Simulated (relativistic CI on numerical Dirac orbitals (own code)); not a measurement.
# Calculated levels, Po82+

These numbers are calculated, not measured: Dirac-Coulomb-Breit CI, separate exchange-only KLI orbitals for each configuration, a model potential for QED, unscaled Slater integrals (own radial code, finite nucleus).

CI space: 1s2, 1s.2s, 1s.2p, 1s.3s, 1s.3p, 1s.3d, 1s.4s, 1s.4p, 1s.4d, 1s.4f, 1s.5s, 1s.5p, 1s.5d, 1s.5f, 1s.5g, 1s.6s, 1s.6p, 1s.6d, 2s2. Levels of other configurations are missing.

| No. | Configuration | Term | J | E (Ry) | % | Next component (%) | jj configuration (%) |
| --- | --- | --- | --- | --- | --- | --- | --- |
| 1 | 1s2 | 1S | 0 | 0.00 | 100 |  | closed (100) |
| 2 | 1s.2s | 3S | 1 | 5737.51 | 100 |  | 1s 2s (100) |
| 3 | 1s.2p | 3P° | 1 | 5747.45 | 67 | 33 1P° | 1s 2p1/2 (100) |
| 4 | 1s.2s | 1S | 0 | 5752.44 | 100 |  | 1s 2s (100) |
| 5 | 1s.2p | 3P° | 0 | 5752.78 | 100 |  | 1s 2p1/2 (100) |
| 6 | 1s.2p | 3P° | 2 | 5955.32 | 100 |  | 1s 2p3/2 (100) |
| 7 | 1s.2p | 1P° | 1 | 5959.58 | 67 | 33 3P° | 1s 2p3/2 (100) |
| 8 | 1s.3s | 3S | 1 | 6866.17 | 100 |  | 1s 3s (100) |
| 9 | 1s.3p | 3P° | 1 | 6868.76 | 67 | 33 1P° | 1s 3p1/2 (100) |
| 10 | 1s.3p | 3P° | 0 | 6870.13 | 100 |  | 1s 3p1/2 (100) |
| 11 | 1s.3s | 1S | 0 | 6870.14 | 100 |  | 1s 3s (100) |
| 12 | 1s.3p | 3P° | 2 | 6930.72 | 100 |  | 1s 3p3/2 (100) |
| 13 | 1s.3d | 3D | 2 | 6931.41 | 60 | 40 1D | 1s 3d3/2 (100) |
| 14 | 1s.3d | 3D | 1 | 6931.87 | 100 |  | 1s 3d3/2 (100) |
| 15 | 1s.3p | 1P° | 1 | 6932.03 | 67 | 33 3P° | 1s 3p3/2 (100) |
| 16 | 1s.3d | 3D | 3 | 6948.15 | 100 |  | 1s 3d5/2 (100) |
| 17 | 1s.3d | 1D | 2 | 6948.45 | 60 | 40 3D | 1s 3d5/2 (100) |
| 18 | 1s.4s | 3S | 1 | 7250.85 | 100 |  | 1s 4s (100) |
| 19 | 1s.4p | 3P° | 1 | 7251.87 | 67 | 33 1P° | 1s 4p1/2 (100) |
| 20 | 1s.4p | 3P° | 0 | 7252.42 | 100 |  | 1s 4p1/2 (100) |
| 21 | 1s.4s | 1S | 0 | 7252.44 | 100 |  | 1s 4s (100) |
| 22 | 1s.4p | 3P° | 2 | 7277.76 | 100 |  | 1s 4p3/2 (100) |
| 23 | 1s.4d | 3D | 2 | 7278.05 | 60 | 40 1D | 1s 4d3/2 (100) |
| 24 | 1s.4d | 3D | 1 | 7278.25 | 100 |  | 1s 4d3/2 (100) |
| 25 | 1s.4p | 1P° | 1 | 7278.31 | 67 | 33 3P° | 1s 4p3/2 (100) |
| 26 | 1s.4d | 3D | 3 | 7285.17 | 100 |  | 1s 4d5/2 (100) |
| 27 | 1s.4f | 3F° | 3 | 7285.18 | 57 | 43 1F° | 1s 4f5/2 (100) |
| 28 | 1s.4f | 3F° | 2 | 7285.26 | 100 |  | 1s 4f5/2 (100) |
| 29 | 1s.4d | 1D | 2 | 7285.30 | 60 | 40 3D | 1s 4d5/2 (100) |
| 30 | 1s.4f | 3F° | 4 | 7288.58 | 100 |  | 1s 4f7/2 (100) |

Energies count from the lowest computed level; ° marks odd parity. Filled j subshells are mostly left out of the jj labels.

The mean weight of the leading LS term, summed over parents, in these 30 levels is 87 %, and that of the leading jj configuration (from the same eigenvectors) 100 %, so the LS labels are nominal.

At this charge energies of transitions that change n are usually good to better than 1 %, and those within a shell (Δn = 0) to a few per cent.

LS names give the leading component of a level, which can be under half, so a name can repeat, a term be missing and a line seem to break the LS rules.

Run time: a run of the calculation behind this took 2.2 s on one thread (processor not recorded).
